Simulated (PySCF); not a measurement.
Geometries of 4 isomers of C2H9FGeSi, from PBE0-D3(BJ)/def2-SVP geometry optimisation, gas phase (PySCF 2.14.0). One conformer each, no zero-point energy, no frequencies.

**Question.** Which isomer lies lowest at this level?
A.
```xyz
14
angstrom
C      1.663   -0.826   -0.302
C      1.354    0.651   -0.272
F      1.394    1.104    1.041
Ge    -0.449    1.127   -0.957
Si    -2.020    0.360    0.656
H      1.707   -1.190   -1.339
H      0.899   -1.409    0.235
H      2.637   -1.021    0.175
H      2.121    1.212   -0.835
H     -0.533    2.657   -1.116
H     -0.672    0.476   -2.339
H     -1.828    1.097    1.940
H     -3.421    0.569    0.179
H     -1.816   -1.102    0.903
```
B.
```xyz
14
angstrom
C     -1.222   -1.364   -0.128
Si    -0.224    0.215   -0.118
C     -0.870    1.436    1.139
F     -0.369    0.904   -1.601
Ge     2.095   -0.219    0.219
H     -2.280   -1.149   -0.348
H     -0.849   -2.069   -0.887
H     -1.170   -1.860    0.854
H     -1.954    1.592    1.020
H     -0.688    1.064    2.161
H     -0.367    2.409    1.038
H      2.693   -1.038   -0.940
H      2.301   -1.026    1.519
H      2.900    1.088    0.351
```
C.
```xyz
14
angstrom
C     -1.767    0.802    0.376
Si    -1.086   -0.917    0.040
C      0.640   -0.792   -0.749
F      1.077   -2.074   -1.088
Ge     2.032    0.010    0.400
H     -2.781    0.737    0.801
H     -1.829    1.391   -0.552
H     -1.136    1.351    1.091
H     -1.976   -1.670   -0.897
H     -0.967   -1.698    1.309
H      0.579   -0.193   -1.677
H      2.165   -0.827    1.684
H      3.371    0.012   -0.358
H      1.642    1.456    0.766
```
D.
```xyz
14
angstrom
C     -1.763    0.953    0.231
Si    -1.251   -0.843   -0.013
Ge     1.016   -0.908   -0.748
C      1.942    0.490    0.310
F      1.438    0.486    1.597
H     -1.067    1.437    0.933
H     -2.780    1.021    0.646
H     -1.742    1.503   -0.722
H     -1.340   -1.594    1.277
H     -2.137   -1.531   -1.005
H      1.688   -2.271   -0.490
H      1.191   -0.562   -2.243
H      1.768    1.483   -0.137
H      3.030    0.322    0.354
```

**Answer.** B. That is `C[Si](C)(F)[GeH3]`, 56.3 kcal/mol below the next.

```tsv
SMILES	atoms numbered as above	E (Eh)	relative (kcal/mol)	relative (kJ/mol)	dipole (D)
C[Si](C)(F)[GeH3]	[CH3:1][Si:2]([CH3:3])([F:4])[GeH3:5]	-2546.98949	0.0	0.0	1.95
C[SiH2][GeH2][CH2]F	[CH3:1][SiH2:2][GeH2:3][CH2:4][F:5]	-2546.89984	56.3	235.4	1.39
C[C@H](F)[GeH2][SiH3]	[CH3:1][C@H:2]([F:3])[GeH2:4][SiH3:5]	-2546.89258	60.8	254.4	1.60
C[SiH2][C@H](F)[GeH3]	[CH3:1][SiH2:2][C@H:3]([F:4])[GeH3:5]	-2546.88633	64.7	270.9	2.12
```

As drawn, the lowest has an Si–F bond, which the highest lacks.

Cost: 4 timed runs behind this (PBE0-D3(BJ)/def2-SVP geometry optimisation; inputs of 14 atoms) needed 92 s to 3 min of wall time each, on one thread of Arm Neoverse N1 or Arm Neoverse V2. The hosts were shared, so the times are rough.
